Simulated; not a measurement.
Task: All-electron atom: Ra III in [Hg] 6p5 7p1 (not the ground configuration). All-electron calculation, scalar-relativistic Kohn-Sham, PBE, spin-polarised, spherical densities, finite nucleus; open shells are filled with parallel spins first (spin-orbit coupling, left out, can overturn this in heavy ions); Fermi nuclear charge, rms radius 5.7211 fm. Program: a radial shooting solver on a logarithmic mesh with Libxc functionals. Some entries of the table are withheld. Estimate them.

| orbital | occ. | eigenvalue (eV) | <1/r> (bohr^-1) | r(max) (bohr) |
|---|---|---|---|---|
| 1s up | 1 | -104138.5 | 113.5 | 0.008785 |
| 1s down | 1 | -104138.5 | 113.5 | 0.008785 |
| 2s up | 1 | -19155.65 | 26.72 | 0.05166 |
| 2s down | 1 | -19155.63 | 26.72 | 0.05166 |
| 2p up | 3 | -16152.27 | 22.83 | 0.04364 |
| 2p down | 3 | -16152.25 | 22.83 | 0.04364 |
| 3s up | 1 | -4765.691 | 9.882 | 0.1459 |
| 3s down | 1 | -4765.668 | 9.882 | 0.1459 |
| 3p up | 3 | -3921.439 | 8.773 | 0.1476 |
| 3p down | 3 | -3921.412 | 8.773 | 0.1476 |
| 3d up | 5 | -3136.208 | 8.181 | 0.1204 |
| 3d down | 5 | -3136.184 | 8.181 | 0.1204 |
| 4s up | 1 | -1182.947 | 4.293 | 0.3260 |
| 4s down | 1 | -1182.908 | 4.293 | 0.3260 |
| 4p up | 3 | -906.5512 | 3.815 | 0.3463 |
| 4p down | 3 | -906.5103 | 3.815 | 0.3463 |
| 4d up | 5 | -610.6356 | 3.443 | 0.3502 |
| 4d down | 5 | -610.5900 | 3.443 | 0.3502 |
| 4f up | 7 | -290.8162 | 3.087 | 0.3080 |
| 4f down | 7 | -290.7670 | 3.087 | 0.3080 |
| 5s up | 1 | -260.3558 | 1.891 | 0.6888 |
| 5s down | 1 | -260.2509 | 1.891 | 0.6888 |
| 5p up | 3 | -177.7934 | 1.634 | 0.7651 |
| 5p down | 3 | -177.6923 | 1.634 | 0.7652 |
| 5d up | 5 | (1) | 1.323 | (2) |
| 5d down | 5 | (3) | 1.325 | (4) |
| 6s up | 1 | -52.4531 | 0.7894 | 1.512 |
| 6s down | 1 | -51.6781 | 0.7926 | 1.507 |
| 6p up | 3 | -33.3230 | (5) | 1.804 |
| 6p down | 2 | -32.4361 | (6) | 1.801 |
| 7p up | 1 | -10.9929 | 0.2661 | 4.430 |

Result: 
(1) 5d up eigenvalue (eV): -87.3023
(2) 5d up r(max) (bohr): 0.8807
(3) 5d down eigenvalue (eV): -87.1265
(4) 5d down r(max) (bohr): 0.8805
(5) 6p up <1/r> (bohr^-1): 0.6383
(6) 6p down <1/r> (bohr^-1): 0.6387

Time and hardware: the run behind this took 0.43 s (wall time) on one thread (processor not recorded).
